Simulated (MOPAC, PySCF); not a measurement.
C₃H₄O, SMILES `C#COC`, neutral singlet in the gas phase. 

Cartesian coordinates (Å):
```xyz
8

C      2.0336     0.3742    -0.1667
C      0.8716     0.6027     0.0053
O     -0.3852     0.8649     0.1920
C     -1.2259    -0.2958     0.2469
H      3.0676     0.1887    -0.3189
H     -1.1613    -0.8433    -0.6931
H     -0.9191    -0.9352     1.0743
H     -2.2351     0.0722     0.4043
```
Charge 0, spin multiplicity 1.

All levels are single points at this geometry (M06-2X/def2-TZVP); Pople sets use spherical d functions. Orbital energies aren't observables, and empty levels follow the basis.

```
level                      HOMO (eV)  LUMO (eV)  gap (eV)  dipole (D)  vertical IE, Delta-SCF (eV)
-------------------------  ---------  ---------  --------  ----------  ---------------------------
M06-2X/def2-TZVP in PySCF      -8.39       1.89     10.28        1.95                         9.71
B3LYP/6-311+G** in PySCF       -6.88       0.03      6.91        2.05                            –
M06-2X/6-31G* in PySCF         -8.03       3.14     11.17        1.98                            –
PBE/6-31G* in PySCF            -5.32       0.95      6.27        1.95                         9.12
SVWN5/6-31G* in PySCF          -5.46       0.74      6.20        1.97                         9.34
AM1 in MOPAC                  -10.02       1.36     11.38        1.75                            –
PM3 in MOPAC                  -10.08       1.34     11.42        1.48                            –
PM6 in MOPAC                   -9.78       0.81     10.59        2.25                            –
PM7 in MOPAC                   -9.91       0.89     10.80        2.06                            –
```
